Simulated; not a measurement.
All-electron atom: Th VIII in [Hg] 6p3.

Calculated with a radial shooting solver on a logarithmic mesh with Libxc functionals: Dirac Kohn-Sham, BLYP, spin-unpolarised, spherical densities, finite nucleus; open shells are shared between the two j in proportion to 2j + 1; Fermi nuclear charge, rms radius 5.7848 fm.

Energy parts (eV):
part                       energy
total                  -721451.53
kinetic                 872495.60
electron-nucleus      -1844922.19
Hartree                 263437.62
exchange-correlation    -12462.56

Orbitals (lengths in bohr, moments of r in powers of bohr; r(90%) holds 90 % of the orbital's charge):
| orbital | occ. | eigenvalue (eV) | r(90%) |
|---|---|---|---|
| 1s1/2 | 2 | -109753.5 | 0.0261 |
| 2s1/2 | 2 | -20396.71 | 0.0924 |
| 2p1/2 | 2 | -19675.71 | 0.0801 |
| 2p3/2 | 4 | -16242.21 | 0.0933 |
| 3s1/2 | 2 | -5170.051 | 0.225 |
| 3p1/2 | 2 | -4838.277 | 0.216 |
| 3p3/2 | 4 | -4051.918 | 0.241 |
| 3d3/2 | 4 | -3515.102 | 0.216 |
| 3d5/2 | 6 | -3353.684 | 0.223 |
| 4s1/2 | 2 | -1358.028 | 0.475 |
| 4p1/2 | 2 | -1208.810 | 0.479 |
| 4p3/2 | 4 | -1006.062 | 0.529 |
| 4d3/2 | 4 | -765.2233 | 0.540 |
| 4d5/2 | 6 | -727.7054 | 0.556 |
| 4f5/2 | 6 | -411.7811 | 0.572 |
| 4f7/2 | 8 | -402.2110 | 0.580 |
| 5s1/2 | 2 | -359.2457 | 0.985 |
| 5p1/2 | 2 | -302.1861 | 1.04 |
| 5p3/2 | 4 | -255.3963 | 1.15 |
| 5d3/2 | 4 | -171.2372 | 1.31 |
| 5d5/2 | 6 | -164.2537 | 1.35 |
| 6s1/2 | 2 | -117.7698 | 2.05 |
| 6p1/2 | 1 | -99.6422 | 2.23 |
| 6p3/2 | 2 | -89.6034 | 2.44 |

The highest occupied level is 6p3/2 at -89.603 eV. Summed over all electrons, <r^2> = 34.50 bohr^2, which gives a Langevin (diamagnetic) susceptibility term of -27.3 x 10^-6 cm^3/mol. The electron density at the nucleus is 5.219e+06 e/bohr^3. For comparison, the ionisation energy in NIST's Atomic Spectra Database is 95 eV (theoretical). In exact Kohn-Sham theory the highest level is minus the ionisation energy, but local and semilocal functionals leave it too shallow, through self-interaction and a potential that decays too fast; potentials with the right tail come closer. The density falls to 0.001 e/bohr^3 at r = 3.11 bohr.

Beside tabulated values, note that spin-unpolarised runs miss the spin-polarisation part of the exchange energy of open shells.

Run time: the calculation behind this needed 0.18 s of wall time on one thread (processor not recorded).
